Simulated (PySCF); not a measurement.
CH₆F₂Ge₂.
Bonds: C1–Ge2, Ge2–F3, Ge2–F4, Ge2–Ge5. Hydrogens: H6, H7, H8 on C1; H9, H10, H11 on Ge5.

Method: PBE0-D3(BJ)/def2-SVP geometry optimisation, gas phase in PySCF; density fitting, grid level 1; the optimiser is geomeTRIC in internal coordinates, started from a GFN2-xTB structure with every atom displaced at random (about 0.01 Å).

Step 0: E = -119567.4727 eV
```
atom  x, y, z in Å  |  force x, y, z in eV/Å
C1     -1.9134   -0.5030    0.1263    0.505   1.667  -0.409
Ge2    -0.2357    0.5478    0.0082   -1.019   1.307   0.035
F3     -0.3579    1.6971    1.3594    0.221  -0.718  -0.527
F4     -0.4799    1.6908   -1.3343    0.177  -0.781   0.533
Ge5     2.0646   -0.2350   -0.1421   -0.527   0.252   0.612
H6     -2.0494   -1.1124   -0.7498   -0.002  -0.598  -0.608
H7     -1.9383   -1.0844    1.0233    0.008  -0.653   0.853
H8     -2.7376    0.2404    0.1471    0.329  -0.139   0.068
H9      2.0794   -1.6776   -0.4867   -0.094  -1.060  -0.310
H10     2.8458    0.5102   -1.1608    0.333   0.594  -0.710
H11     2.7604   -0.0998    1.1935    0.069   0.130   0.464
```

Question: Estimate the geometry and energy of step 1. (The exact step hangs on the optimiser's Hessian estimate; all steps are aligned on step 0, rigid shifts and turns removed.)

Answer: E = -119567.6432 eV, largest force 0.961 eV/Å
```
atom  x, y, z in Å  |  force x, y, z in eV/Å
C1     -1.8252   -0.4790    0.1130   -0.173  -0.026   0.052
Ge2    -0.2595    0.6392    0.0075    0.149  -0.949   0.010
F3     -0.3037    1.7202    1.3378   -0.015   0.487   0.741
F4     -0.5059    1.7021   -1.3124   -0.118   0.525  -0.789
Ge5     1.9862   -0.2503   -0.1260    0.107  -0.126   0.019
H6     -1.9253   -1.1161   -0.7774    0.099  -0.041   0.035
H7     -1.8223   -1.1001    1.0220    0.059   0.003  -0.087
H8     -2.6975    0.1885    0.1494   -0.046   0.036   0.031
H9      1.9532   -1.7507   -0.4886   -0.027   0.093  -0.021
H10     2.7811    0.5233   -1.1906   -0.027  -0.021   0.028
H11     2.6569   -0.1029    1.2496   -0.008   0.019  -0.018
```

The energy changes by -0.1705 eV. The first-order estimate −F·Δx gives -0.4514 eV and the mean of the old and new forces, exact on a quadratic surface, -0.1681 eV. The step makes an angle of 67° with the force vector and moves no atom by more than 0.146 Å.

The cost below is that of the whole optimisation. Time: 3.5 min of wall time; peak memory 0.52 GiB. Hardware: one thread of an Arm Neoverse V2, on a shared host.
